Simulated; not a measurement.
Reactions of `[GeH3][CH2]N1C=C1`.

Computed with an electronic-structure code on PBE0-D4/def2-TZVP structures; ΔE is electronic, products minus reactants. CCSD(T)/CBS is the MP2 limit (def2-TZVPP, def2-QZVPP) plus CCSD(T) − MP2 in def2-TZVPP, frozen cores. This one scheme is used for every species. DFT in def2-TZVPP. Triplets are unrestricted, without spin–orbit coupling. For Ge outer-core shells are correlated without core-valence functions, which leaves a few kJ/mol of doubt a bond. Scalar relativity is left out up to krypton. Each species was taken in one conformer, which may not be the lowest.

```
                                                                     reaction  r2SCAN-D4 (kJ/mol)  ωB97M-V (kJ/mol)  MP2/CBS(def2) (kJ/mol)  CCSD(T)/CBS(def2) (kJ/mol)
`[GeH3][CH2]N1C=C1` + `O[Si](F)(Cl)Cl` → `F[Si](Cl)(Cl)[O][GeH3]` + `CN1C=C1`                 -63               -64                     -60                         -61
                   `[GeH3][CH2]N1C=C1` → `[GeH3][N]1C=C1` + `[CH2]` (triplet)                 390               417                     427                         414
                                     `[GeH3][CH2]N1C=C1` → `N=C1C[CH]1[GeH3]`                -215              -207                    -199                        -198
                        `[GeH3][CH2]N1C=C1` + NH₃ → `N[CH2][GeH3]` + `C1=CN1`                  29                26                      37                          30
                                   `[GeH3][CH2]N1C=C1` → `CN1C=C1` + `[GeH2]`                 162               141                     171                         153
                         `[GeH3][CH2]N1C=C1` + H₂O → `[OH][GeH3]` + `CN1C=C1`                 -40               -39                     -29                         -31
```

Largest T1 diagnostic: 0.013, for `[GeH3][N]1C=C1`.

Wall times of runs on species here (3 to 12 atoms): PBE0-D4/def2-TZVPP single point (13 runs), 0.2 to 4 s each on 2 to 4 threads, plus one NVIDIA H100 GPU for one of the runs; PBE0-D4/def2-TZVP vibrational analysis (11 runs), 0.8 s to 2.4 min each on 2 to 4 threads, plus one NVIDIA H100 GPU for one of the runs. They ran on various AMD EPYC, Arm Neoverse and Intel Xeon processors (where recorded). Some hosts and some GPUs were shared, so the times are rough. The program was a development build.
